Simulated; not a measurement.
Reaction (ligand exchange at the Si–C bond): `O[SiH2]C[SiH](O)F` + `O[SiH]1C=C1` → `O[SiH2]O[SiH]1C=C1` + `C[SiH](O)F`

Gas-phase electronic energies from the program, PBE0-D4/def2-TZVP geometries. CCSD(T)/CBS is the MP2 limit (def2-TZVPP, def2-QZVPP) plus CCSD(T) − MP2 in def2-TZVPP, frozen cores. DFT in def2-TZVPP. One conformer a species, not always the lowest.

`O[SiH2]C[SiH](O)F`:

Z-matrix (Å, degrees):
```
Si
C 1 1.857
O 1 1.666 2 105.2
H 1 1.489 2 112.2 3 119.0
H 1 1.487 2 111.4 3 -119.4
Si 2 1.861 1 114.2 3 42.5
H 2 1.096 1 108.9 3 -78.3
H 2 1.096 1 108.7 3 165.0
H 3 0.958 1 118.1 2 -179.6
O 6 1.626 2 111.0 1 -55.0
F 6 1.602 2 106.5 1 66.0
H 6 1.477 2 114.1 1 -176.6
H 10 0.967 6 113.9 2 35.8
```

`O[SiH]1C=C1`:

Z-matrix (Å, degrees):
```
Si
C 1 1.791
C 1 1.791 2 44.2
O 1 1.640 2 125.2 3 -106.6
H 1 1.472 2 124.2 3 106.0
H 2 1.085 1 158.8 3 177.9
H 3 1.085 1 158.8 2 -177.8
H 4 0.959 1 117.0 2 27.4
```

`O[SiH2]O[SiH]1C=C1`:

```xyz
12

O     0.258   -2.602    1.226
Si    1.292   -1.589    0.461
O     0.602   -0.147    0.131
Si   -0.411    0.670   -0.850
C    -0.641    2.435   -0.715
C    -1.691    1.750   -0.229
H     0.008   -2.398    2.128
H     1.653   -2.283   -0.795
H     2.474   -1.297    1.307
H    -0.519   -0.070   -2.124
H    -0.402    3.490   -0.785
H    -2.623    2.042    0.244
```

`C[SiH](O)F`:

Cartesian coordinates in Å:
```
C 0.602 0.950 -0.265
Si -0.658 -0.390 -0.063
O -0.006 -1.827 0.364
F -1.686 0.093 1.065
H 0.122 1.888 -0.554
H 1.327 0.684 -1.038
H 1.147 1.128 0.667
H -1.436 -0.663 -1.288
H 0.589 -1.862 1.113
```

Q: Is it downhill or uphill in electronic energy at CCSD(T)/CBS, and by how much? (Estimate.)

A: the program gave: Downhill: ΔE = -99.0 kJ/mol.

Q: What do these levels give: r2SCAN-D4, PBE0-D4, ωB97X-V, B2PLYP, CCSD(T)/def2-TZVPP, HF/def2-QZVPP? (Estimate.)

A: the program gave: r2SCAN-D4 -96.6, PBE0-D4 -89.6, ωB97X-V -96.8, B2PLYP -105.3, CCSD(T)/def2-TZVPP -98.5, HF/def2-QZVPP -128.6 kJ/mol.

Largest T1 diagnostic among the species: 0.012.

From PBE to PBE0 (25 % exact exchange), in def2-TZVPP and without D4, ΔE moves by −4.3 kJ/mol. The D4 term adds +6.4 kJ/mol with B3LYP and +3.3 kJ/mol with PBE0; it sums over pairs of atoms, weighted by their polarisabilities, and B3LYP, whose exchange is more repulsive, gets the larger term.

B3LYP here is the variant with VWN-RPA as its local correlation; programs differ in this.

Wall times of runs on species here (8 to 13 atoms): PBE0-D4/def2-TZVPP single point (4 runs), 2.5 to 4.8 s each on 2 to 4 threads, plus one NVIDIA H100 GPU for one of the runs; wB97X-V/def2-TZVPP single point (4 runs), 6 to 11 s each on 2 to 4 threads, plus one NVIDIA H100 GPU for one of the runs; PBE0-D4/def2-TZVP relaxation (4 runs), 22 to 95 s each on 2 to 4 threads, plus one NVIDIA H100 GPU for one of the runs; PBE0-D4/def2-TZVP vibrational analysis (2 runs), 1.8 min each on 2 threads. They ran on AMD EPYC 7R13 or Arm Neoverse V1 (where recorded). Some hosts and some GPUs were shared, and the program was a development build.
